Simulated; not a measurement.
`SS[SiH]1CO1` + `CB(O)S` → `CB(O)[SiH]1CO1` + `SSS`  (formal exchange of groups at the Si–S bond)

Program: an electronic-structure code. Geometries: PBE0-D4/def2-TZVP. ΔE: electronic, gas phase. CCSD(T)/CBS adds triple-zeta CCSD(T) − MP2 to the extrapolated MP2 energy (def2 sets, frozen cores). Functionals use def2-TZVPP. B3LYP here is the variant with VWN-RPA as its local correlation; programs differ in this. Each species was taken in one conformer, which may not be the lowest.

```
             level  ΔE (kJ/mol)  difference from CCSD(T)/CBS
         revPBE-D4        156.6                        -23.3
           BLYP-D4        156.5                        -23.4
           ωB97M-V        180.4                          0.5
             B3LYP        163.9                        -16.0
     HF/def2-TZVPP        193.2                         13.3
    MP2/def2-TZVPP        194.8                         14.9
SCS-MP2/def2-TZVPP        189.7                          9.8
CCSD(T)/def2-TZVPP        184.6                          4.7
SCS-MP2/def2-QZVPP        186.9                          7.0
    CCSD/CBS(def2)        181.6                          1.7
       CCSD(T)/CBS        179.9                            0
```

Largest T1 diagnostic among the species: 0.015.

From r2SCAN to r2SCAN0 (25 % exact exchange), in def2-TZVPP and without D4, ΔE moves by +8.2 kJ/mol. At CCSD(T), def2-SVP lies +19.2 kJ/mol from the extrapolated value and def2-TZVPP +4.7 kJ/mol.

CCSD(T)/CBS has its own doubt, a few kJ/mol and more with outer-core shells, so smaller differences from it don't rank the levels.

Wall times of runs on species here (5 to 13 atoms): revPBE-D4/def2-TZVPP single point (4 runs), 1.1 to 2.9 s each; PBE0-D4/def2-TZVPP single point (4 runs), 1.6 to 4.4 s each; MP2/def2-QZVPP single point (4 runs), 6.5 to 39 s each; PBE0-D4/def2-TZVP vibrational analysis (4 runs), 34 s to 4.4 min each. They ran on 2 to 4 threads of Arm Neoverse V2 (where recorded). Some hosts were shared with other jobs. The program was a development build.
